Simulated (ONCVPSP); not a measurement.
**Transferability test, ONCV potential for lithium (Li)**

* Element: Li (Z = 3)
* Generator: ONCVPSP 4.0.1
* Type: optimised norm-conserving Vanderbilt (ONCV)
* Functional: PBE
* Relativity: scalar-relativistic
* Frozen core: none
* Valence charge: 3
* Reference configuration: 1s2 2s1
* Partial waves: 1s+2s: rc 1.15 bohr, ncon 3, nbas 7, qcut 13.1 1/bohr, 2 projectors; p scattering state at 0.06 Ha: rc 1.20 bohr, ncon 4, nbas 9, qcut 7.1 1/bohr, 1 projector
* Local potential: polynomial inside 0.80 bohr (lpopt 5, dvloc0 3 Ha)
* Core correction: none

Energies are relative to the spin-unpolarised reference configuration 1s2 2s1; without spin polarisation the order of configurations can differ from experiment.

| valence configuration | charge | ΔE all-electron (eV) | error AE − PS (meV) |
| --- | --- | --- | --- |
| 1s2 2s0 | +1 | 5.296 | +0.3 |
| 1s2 2s0.5 | +0.5 | 2.049 | 0.0 |
| 1s2 2s0 2p1 | 0 | 1.787 | +0.3 |
| 1s1 2s1 | +1 | 68.407 | +675 |

The ONCVPSP run behind this took 2.4 s on one thread (processor not recorded).
